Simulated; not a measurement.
Values are calculated unless marked as measured or tabulated.
How relativity changes the ionisation of the uranium ion U80+ ([Ne] 3s2) to U81+ ([Ne] 3s1). Spin-unpolarised spherical Kohn-Sham, PBE, point nucleus unless stated (finite: rms radius 5.8571 fm), a radial shooting solver on a logarithmic mesh with Libxc functionals. A level marked "c x" has the speed of light scaled by that factor.

level                        E(U80+) (hartree)  E(U81+) (hartree)  IE (eV)   HOMO  <r> HOMO (bohr)
non-rel.                           -16917.1369        -16528.8826  10564.9     3s           0.1571
scalar-rel.                        -19000.2135        -18557.4853  12047.2     3s           0.1371
scalar-rel., finite nucleus        -18982.5689        -18540.1807  12038.0     3s           0.1372
Dirac                              -19080.0179        -18637.4629  12042.5  3s1/2           0.1362
Dirac, finite nucleus              -19062.1111        -18619.8948  12033.3  3s1/2           0.1363
Dirac, c x 1.25                    -18156.5380        -17737.0499  11414.9  3s1/2           0.1444
Dirac, c x 1.5                     -17733.8862        -17325.0177  11125.9  3s1/2           0.1485
Dirac, c x 10                      -16933.7224        -16545.0484  10576.4  3s1/2           0.1569

NIST Atomic Spectra Database: 11990 eV (theoretical). The relativistic part of the total energy of U80+ is -2145 hartree (Dirac, finite nucleus), 13 % of the non-relativistic value. Spin polarisation and multiplet splitting of open shells are left out at every level.

Beside tabulated values, note that relativity, absent from the non-relativistic runs, is large for the heavy elements, and spin-unpolarised runs miss the spin-polarisation part of the exchange energy of open shells, and scalar-relativistic runs lack spin-orbit coupling.

Run times: 16 timed runs behind this needed 0.04 to 0.08 s of wall time each (median 0.05 s), on one thread (processor not recorded).
